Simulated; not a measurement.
All-electron atom: Sb3+ in [Ar] 3d10 4s2 4p5 4d10 5s2 5d1 (not the ground configuration). All-electron calculation, Dirac Kohn-Sham, PBE, spin-unpolarised, spherical densities, finite nucleus; open shells fill j = l - 1/2 first; Fermi nuclear charge, rms radius 4.6802 fm. Program: a radial shooting solver on a logarithmic mesh with Libxc functionals.

Normalised radial functions P(r) = r R(r) (large component), r in bohr:

r           4d5/2    5s1/2
0.00367    0.0001   0.0674
0.005653   0.0003   0.0898
0.008778   0.0010   0.1116
0.01363    0.0034   0.1212
0.02116    0.0111   0.0983
0.03286    0.0341   0.0196
0.05102    0.0950  -0.1090
0.07922    0.2284  -0.1976
0.122      0.4353  -0.0882
0.1895     0.5897   0.2071
0.2942     0.3682   0.2399
0.4568    -0.3634  -0.2397
0.7093    -1.0344  -0.3938
1.101     -0.9523   0.3273
1.71      -0.4210   0.8485
2.634     -0.0844   0.5291
4.09      -0.0050   0.1037
6.35      0.0000   0.0043
9.86      0.0000   0.0000

4d5/2: eigenvalue -72.467 eV, 1 radial node at r = 0.377 bohr, <r> = 0.994 bohr, 90 % of the charge inside 1.52 bohr. 5s1/2: eigenvalue -43.669 eV, 4 radial nodes at r = 0.0354, 0.141, 0.378, 0.933 bohr, <r> = 1.94 bohr, 90 % of the charge inside 2.78 bohr.

The calculation behind this took 0.19 s of wall time on one thread (processor not recorded).
